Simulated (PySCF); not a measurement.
How the method moves the HOMO and LUMO of `B[C@H]1C=C1B(Cl)Cl`

Species: C₃H₄B₂Cl₂.
Cartesian coordinates in Å at the PBE0-D3(BJ)/def2-SVP level; atoms count from 1:
```
atom  x, y, z in Å
B1    -1.514   -0.793    0.775
C2    -0.974    0.171   -0.292
C3    -0.199    1.415    0.060
C4     0.576    0.421   -0.236
B5     1.923   -0.243   -0.483
Cl6    1.990   -1.858   -1.145
Cl7    3.404    0.604   -0.099
H8    -2.380   -1.597    0.513
H9    -1.031   -0.772    1.885
H10   -1.420    0.161   -1.299
H11   -0.334    2.466    0.308
```

Basis pcSseg-1 throughout (PySCF), one geometry. Isolated species at its PBE0-D3(BJ)/def2-SVP geometry (one conformer only).

How do the orbital energies, the gap and the dipole change with the method?

```
   method                    kind  HOMO (eV)  LUMO (eV)  gap (eV)  μ (D)  SCF cycles
     BLYP                     GGA      -6.54      -3.34      3.20   2.04          14
    B97-D                     GGA      -6.66      -3.40      3.27   2.09          15
     BP86                     GGA      -6.82      -3.64      3.18   2.09          15
BHandHLYP           global hybrid      -8.84      -1.63      7.21   2.21          12
  wB97X-D  range-separated hybrid      -9.69      -0.94      8.75   2.18          15
       HF            Hartree–Fock     -10.32       0.98     11.30   2.42          11
  LC-wPBE  range-separated hybrid     -10.52      -0.54      9.98   2.13          15
```

The HOMO spans 3.97 eV, from BLYP down to LC-wPBE, and the gap runs from 3.18 eV (BP86) to 11.30 eV (HF). Over the methods BLYP (0 %), B97-D (0 %), BP86 (0 %), BHandHLYP (50 %), HF (100 %), a straight line through the gap against the share of exact exchange rises by 0.81 eV for each 10 % (correlation coefficient 1.000). The dipole ranges from 2.04 D (BLYP) to 2.42 D (HF). This basis has no diffuse functions.

Wall-clock times with 11 atoms in the input: HF/pcSseg-1 NMR shielding, 7.1 s; BHandHLYP/pcSseg-1 NMR shielding, 13 s; wB97X-D/pcSseg-1 NMR shielding, 18 s; B97-D/pcSseg-1 NMR shielding, 20 s; BP86/pcSseg-1 NMR shielding, 20 s; BLYP/pcSseg-1 NMR shielding, 23 s; LC-wPBE/pcSseg-1 NMR shielding, 28 s. They ran on one thread of Arm Neoverse V1. This isn't a like-for-like benchmark. The hosts were shared, so the times are rough.
